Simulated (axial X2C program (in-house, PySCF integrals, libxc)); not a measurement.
# LiBh⁺: from Re and ωe to a spectrum

A bond curve at the PBE0 level, with spin–orbit coupling, was computed with an in-house relativistic program for diatomic molecules (basis Bh dyall-cv3z [14s16p12d9f4g], Li dyall-cv3z [7s8p2d] (cores contracted in-house)) for the state Ω = 5/2 (⟨Sz⟩ = 2.23, ⟨Lz⟩ = 0.27 at PBE0). Its fit gives Re = 2.7967 Å, ωe = 285.6 cm⁻¹, ωexe = 3.18 cm⁻¹ and αe = 4.408e-03 cm⁻¹; the masses are 270.0000 and 7.0160 u. Two-component means X2C with spin–orbit coupling and atomic mean-field Coulomb and Gaunt terms.

**Question.** Find the reduced mass, Be and the force constant.

**Answer.** From the PBE0 values: μ = 6.8383 u. Be = 16.8576/(μ Re²) = 0.3152 cm⁻¹. k = 5.8918×10⁻⁷ μ ωe² = 0.329 mdyn/Å.

**Question.** Estimate De from a Morse curve and compare with the computed well depth of 0.802 eV to Bh + Li+.

**Answer.** De(Morse) = ωe²/(4ωexe) = 0.795 eV against 0.802 eV computed, a ratio of 0.99. For De the Morse form works well here.

**Question.** Where do the fundamental and the first overtone lie?

**Answer.** ν(1←0) = ωe − 2ωexe = 279.2 cm⁻¹; ν(2←0) = 2ωe − 6ωexe = 552.1 cm⁻¹.

**Question.** Estimate the centrifugal constant by the Kratzer relation.

**Answer.** D = 4Be³/ωe² = 1.54e-06 cm⁻¹.

**Question.** A Morse curve ties αe to the other constants (Pekeris). How well does that hold?

**Answer.** αe(Morse) = 6Be²/ωe × (√(ωexe/Be) − 1) = 4.542e-03 cm⁻¹; the PBE0 curve gives 4.408e-03 cm⁻¹, a ratio of 1.03.

The state is one determinant whose occupation by symmetry is held fixed; it was picked as the lowest of a PBE0 search that is not exhaustive. De is counted from the lowest determinant-based energies of the atoms at the same level, without counterpoise correction. Density functionals use the spin component along the axis (collinear). Without a current term, density functionals place determinants with orbital angular momentum somewhat too high. With several unpaired electrons one determinant need not be a pure state. This is the top spin component of a Σ state; components of lower Ω are not single determinants and can lie lower.

Time and hardware: the calculation behind this (2 atoms in its input) needed 14 s on one thread (processor not recorded).
